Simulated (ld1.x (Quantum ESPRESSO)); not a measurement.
# Building the ultrasoft potential for scandium (revPBE, fully relativistic).

The input file (ld1.x (Quantum ESPRESSO) 7.5):

```
&input
   title='Sc', zed=21., rel=2, dft='REVPBE', iswitch=3,
   config='[Ar] 3d0 4s0 4p0', rel_dist='average',
   nld=5, rlderiv=2.90, eminld=-8.0, emaxld=5.0, deld=0.04
 /
 &inputp
   pseudotype=3, tm=.true., lloc=-1, rcloc=1.95,
   nlcc=.false.,
   file_pseudopw='Sc.UPF', file_wfcaegen='ae.wfc', file_wfcncgen='nc.wfc', file_beta='beta', file_chi='chi', file_wfcusgen='us.wfc'
 /
6
3S  1  0   2.00   0.00  1.40  1.55  0.0
4S  2  0   0.00   0.00  1.40  1.55  0.0
3P  2  1   6.00   0.00  1.55  1.65  0.0
4P  3  1   0.00   0.00  1.55  1.65  0.0
3D  3  2   0.00   0.00  2.40  2.65  0.0
3D  3  2   0.00  -1.45  2.40  2.65  0.0
 &test
   configts(1)='3s2 3p6 3d0 4s0 4p0'
 /
```

Command:

```bash
ld1.x < Sc.in > Sc.out
```

Output (shortened: banner, matrices, multipoles, cross overlaps and the repeated all-electron block are left out):

```
[... start of the log left out ...]
     Wfc 3D LC norm =  0.99989157 SC norm =  0.00010790 missing  0.00000052

      Wfc   3S  rcut= 1.392  Using Troullier-Martins method
      Wfc-us  3S rcutus= 1.538  Estimated cut-off energy=    22.25 Ry

      Wfc   4S  rcut= 1.392  Using Troullier-Martins method
      Wfc-us  4S rcutus= 1.538  Estimated cut-off energy=    44.16 Ry

      Wfc   3P  rcut= 1.538  Using Troullier-Martins method
      Wfc-us  3P rcutus= 1.658  Estimated cut-off energy=    30.24 Ry

      Wfc   3P  rcut= 1.538  Using Troullier-Martins method
      Wfc-us  3P rcutus= 1.658  Estimated cut-off energy=    30.21 Ry

      Wfc   4P  rcut= 1.538  Using Troullier-Martins method
      Wfc-us  4P rcutus= 1.658  Estimated cut-off energy=    55.71 Ry

      Wfc   4P  rcut= 1.538  Using Troullier-Martins method
      Wfc-us  4P rcutus= 1.658  Estimated cut-off energy=    55.51 Ry

      Wfc   3D  rcut= 2.412  Using Troullier-Martins method
      Wfc-us  3D rcutus= 2.666  Estimated cut-off energy=    17.04 Ry

      Wfc   3D  rcut= 2.412  Using Troullier-Martins method
      Wfc-us  3D rcutus= 2.666  Estimated cut-off energy=    17.03 Ry

      Wfc   3D  rcut= 2.412  Using Troullier-Martins method
      Wfc-us  3D rcutus= 2.666  Estimated cut-off energy=    30.42 Ry
      l=   2 integral=    0.000051905 r(ikk)     3.020666681

 %%%%%%%%%%%%%%%%%%%%%%%%%%%%%%%%%%%%%%%%%%%%%%%%%%%%%%%%%%%%%%%%%%%%%%%%%%%%%%
     Error in routine compute_chi (1):
     chi too large beyond r_c
 %%%%%%%%%%%%%%%%%%%%%%%%%%%%%%%%%%%%%%%%%%%%%%%%%%%%%%%%%%%%%%%%%%%%%%%%%%%%%%

     stopping ...
```

The run stopped because the function χ = (ε − T − V_loc)φ does not vanish beyond the cutoff radius.

The run took about 0.18 s on one core of a shared server CPU.
